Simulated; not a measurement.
Reaction (ligand exchange at a Zn–O bond): `OC[O][Zn][Br]` + CH₃SH → `C[S][Zn][Br]` + `OCO`

Gas-phase electronic energies from the program, PBE0-D4/def2-TZVP geometries. CBS: MP2 limit from def2 TZ/QZ plus the TZ coupled-cluster correction, frozen cores. This one scheme is used for every species. For Br outer-core shells are correlated without core-valence functions, which leaves a few kJ/mol of doubt a bond. Scalar relativity is left out up to krypton. Each species was taken in one conformer, which may not be the lowest. Close contacts that the SMILES don't draw, and that count in the energies: Zn···O 2.23 Å in `OC[O][Zn][Br]`.

```
        species  CCSD(T)/CBS(def2) energy (Eh)
`OC[O][Zn][Br]`                    -4541.97917
          CH₃SH                     -438.22835
 `C[S][Zn][Br]`                    -4789.42259
          `OCO`                     -190.79619
```

(1) Work out ΔE.

Largest T1 diagnostic among the species: 0.013.

Results:

(1) ΔE = (-4789.42259) + (-190.79619) − (-4541.97917) − (-438.22835) = -0.01126 Eh = -29.6 kJ/mol.

Wall times of runs on species here (6 to 8 atoms): PBE0-D4/def2-TZVP relaxation (4 runs), 2.7 s to 2.1 min each on 2 to 4 threads; PBE0-D4/def2-TZVP vibrational analysis (3 runs), 7.5 s to 3.6 min each on 4 threads. They ran on various AMD EPYC, Arm Neoverse and Intel Xeon processors. The hosts were shared, and the program was a development build.
